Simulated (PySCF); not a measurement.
Finite-field polarisability of Fe²⁺ (iron, charge +2)

[Ar] 3d6, high-spin 5D determinant. Computed with PySCF 2.14 in aug-cc-pVTZ-DK (8s7p5d3f2g, 93 functions), with the spin-free X2C one-electron Hamiltonian (Gaussian nucleus). Frozen: [Ar]. Energy changes in a uniform field (μhartree):

| axis | F (au) | HF | MP2 | CCSD | CCSD(T) |
| --- | --- | --- | --- | --- | --- |
| x | 0.0077 | -99.848 | -110.578 | -110.244 | -111.822 |
| x | 0.0154 | -399.535 | -442.511 | -441.175 | -447.503 |
| z | 0.0085 | -100.638 | -108.379 | -107.948 | -108.916 |
| z | 0.017 | -402.716 | -433.731 | -432.010 | -435.893 |

By symmetry the remaining axis equals x.

**Question.** Derive α along x at CCSD(T) from the two fields.

**Answer.** With ΔE = −αF²/2 − γF⁴/24, α = −(16 ΔE(F) − ΔE(2F))/(6F²) = 3.771 bohr³.

**Question.** And the mean polarisability at each level?

**Answer.** The components xx, yy, zz at CCSD(T) are 3.771, 3.771, 3.014, the third axis being equal by symmetry to one of the two computed. Means: HF 3.174, MP2 3.486, CCSD 3.475, CCSD(T) 3.519 bohr³.
